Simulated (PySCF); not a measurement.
The vertical singlet excitations below were computed for one of the candidates. The calculation used TDDFT PBE0/def2-SVPD, vertical, gas phase, core orbitals frozen in the response in PySCF. Geometries: GFN2-xTB, one conformer each.

```csv
state,E (eV),f
S1,6.46,0.0039
S2,6.69,0.106
S3,6.79,0.046
S4,6.91,0.163
S5,7.19,0.017
S6,7.46,0.115
S7,7.52,0.035
S8,7.63,0.0006
```

Task: Which candidate is it? All have the formula CH8F2Si3.
A. `FC(F)[SiH]([SiH3])[SiH3]`
B. `C[Si@](F)([SiH3])[SiH2]F`
C. `F[Si@@H]([SiH3])[C@@H](F)[SiH3]`
D. `F[SiH2]C([SiH3])[SiH2]F`
E. `F[SiH](F)C[SiH2][SiH3]`

Result: A. Its S1 lies at 6.46 eV; the nearest of the others has S1 at 5.92 eV. S1 is HOMO→LUMO (91%). Löwdin shares by element: HOMO fluorine 27%, carbon 25%, silicon 20% or more (atoms not listed hold the other 28%); LUMO silicon 70%, hydrogen 9% or more (atoms not listed hold the other 21%). At the same level the other candidates give, for their lowest levels:
- `F[C@@H]([SiH3])[Si@@H](F)[SiH3]`: 5.92 eV (f 0.035); 6.37 eV (f 0.011); 6.74 eV (f 0.047); 7.14 eV (f 0.019); 7.21 eV (f 0.001); T1 5.41 eV; HOMO -8.31, LUMO -1.01 eV
- `F[SiH](F)C[SiH2][SiH3]`: 7.16 eV (f 0.022); 7.42 eV (f 0.017); 7.61 eV (f 0.071); 7.86 eV (f 0.012); 7.86 eV (f 0.007); T1 6.26 eV; HOMO -8.63, LUMO -0.28 eV
- `C[Si@](F)([SiH3])[SiH2]F`: 5.46 eV (f 0.095); 5.91 eV (f 0.008); 6.42 eV (f 0.102); 6.89 eV (f 0.004); 7.03 eV (f 0.066); T1 4.63 eV; HOMO -8.18, LUMO -1.52 eV
- `F[SiH2]C([SiH3])[SiH2]F`: 7.01 eV (f 0.018); 7.18 eV (f 0.019); 7.76 eV (f 0.005); 7.86 eV (f 0.002); 7.93 eV (f 0.033); T1 6.63 eV; HOMO -8.97, LUMO -0.67 eV

Conformer computed: `[F:1][CH:2]([F:3])[SiH:4]([SiH3:5])[SiH3:6]`: F1–C2–Si4–Si5 60°.
Triplets come from the Tamm–Dancoff approximation.

Time and hardware: 5 timed runs behind this (TDDFT PBE0/def2-SVPD; inputs of 14 atoms) took 21 to 68 s of wall time each (median 32 s), on one thread of various Arm Neoverse and Intel Xeon processors. The hosts were shared with other jobs.
